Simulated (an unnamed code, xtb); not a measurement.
One start, two levels: Cl2H2O2Si2, drawn as O=[Si](O)[SiH](Cl)Cl.

```xyz
8

Si    -0.2279    -0.8170     0.8058
Cl     1.1323    -1.3216     2.3153
Cl    -1.8657     0.1814     1.6450
Si     0.7715     0.5182    -0.6790
O     -0.1990     1.5684    -1.6646
O      2.2706     0.2552    -1.0682
H     -0.6904    -2.0392     0.1317
H     -1.1915     1.6544    -1.4862
```
Charge 0, spin multiplicity 1.

With GFN2-xTB as run in xtb the first stationary point (minimum) lies 13.8 kcal/mol below the start; the intended bonds are there; point group C1.

### Question
What does B3LYP (VWN5)/def2-TZVP, restricted in the unnamed code give from the same start?

### Answer
The same connectivity: the first stationary point (minimum) lies 12.0 kcal/mol below the start; the intended bonds are there; point group C1.
Bonds (Å): Si1–Cl2 2.055, Si1–Cl3 2.071, Si1–Si4 2.356, Si1–H7 1.471, Si4–O5 1.624, Si4–O6 1.516, O5–H8 0.964; angles (°): Cl2–Si1–Cl3 109.7, Cl2–Si1–Si4 109.0, Cl2–Si1–H7 108.8, Cl3–Si1–Si4 107.8, Cl3–Si1–H7 108.3, Si4–Si1–H7 113.3, Si1–Si4–O5 112.4, Si1–Si4–O6 121.7, O5–Si4–O6 125.8, Si4–O5–H8 119.3. B3LYP (VWN5): Another start of this set ends 65.8 kcal/mol lower at this level (Cl[Si@H]1O[Si@H](Cl)O1; C2h). Bonds are judged by distance (1.2 times the sum of covalent radii, 1.32 for bridging hydrogen, 1.5 where pieces are held stiffly; atoms across a flat four-ring of two O, N, S or halogen bridges, and doubly bridged s-block atoms, are not joined).
